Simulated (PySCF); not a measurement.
**Size series: annulene and dehydroannulene**

All values: TDA CAM-B3LYP/6-31G*, gas phase, PySCF SCF with an in-house response code, fitting set def2-universal-JFIT up to Ne and JKFIT beyond, grid level 1 (kernel 0), vertical, one conformer each, geometries GFN2-xTB; core orbitals frozen in the response, virtual orbitals above 1.5 Eh left out. The lowest 5 to 6 singlets were sought, and the brightest is taken among them. The runs took 5 to 70 CPU minutes each on shared server CPUs.

```csv
units in the ring,system,formula,HOMO-LUMO gap / eV,S1 / eV,HOMO / eV,LUMO / eV,T1 (TDA) / eV
3,C1#Cc2ccccc2C#Cc2ccccc2C#Cc2ccccc21,C24H12,5.68,3.17,-6.51,-0.83,2.43
4,C1#Cc2ccccc2C#Cc2ccccc2C#Cc2ccccc2C#Cc2ccccc21,C32H16,6.96,4.36,-7.03,-0.08,3.15
6,C1#Cc2ccccc2C#Cc2ccccc2C#Cc2ccccc2C#Cc2ccccc2C#Cc2ccccc2C#Cc2ccccc21,C48H24,5.48,3.29,-6.15,-0.67,2.62
```

Hardware used for the timed run behind this: 4 threads of Arm Neoverse N1. The host was shared with other jobs.
